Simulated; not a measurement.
Reaction (redistribution): `CS[SiH2]I` + `N/C=[CH]/[SnH3]` → `N/C=C\[SiH2]I` + `C[S][SnH3]`

Isolated molecules relaxed with PBE0-D4/def2-TZVP; ΔE leaves out vibrations. CCSD(T)/CBS is the MP2 limit (def2-TZVPP, def2-QZVPP) plus CCSD(T) − MP2 in def2-TZVPP, frozen cores. Double bonds are as drawn, so ΔE can hold a change between cis and trans. Elements past krypton have def2 core potentials. For I, Sn outer-core shells are correlated without core-valence functions, which leaves a few kJ/mol of doubt a bond. Each species was taken in one conformer, which may not be the lowest.

| level | ΔE (kJ/mol) |
| --- | --- |
| HF/def2-QZVPP | -27.7 |
| HF/CBS(def2) | -27.7 |

**Question.** What does CCSD(T)/CBS give? (An estimate is asked.)

**Answer.** The calculation gave: -22.6 kJ/mol. The listed levels differ from it by -5.1, -5.1 kJ/mol.

Largest T1 diagnostic among the species: 0.013.

In def2-TZVPP, CCSD(T) changes the Hartree–Fock value by +8.1 kJ/mol (the triples alone add +0.4 kJ/mol) and MP2 changes it by +8.5 kJ/mol.

CCSD(T)/CBS has its own doubt, a few kJ/mol and more with outer-core shells, so smaller differences from it don't rank the levels.

Wall times of runs on species here (9 to 11 atoms): PBE0-D4/def2-TZVPP single point (4 runs), 2.5 to 4.7 s each; CCSD(T)/def2-TZVPP single point (4 runs), 93 s to 7.1 min each. They ran on 2 to 4 threads of Arm Neoverse V1 or Arm Neoverse V2 (where recorded). Some hosts were shared, and the program was a development build.
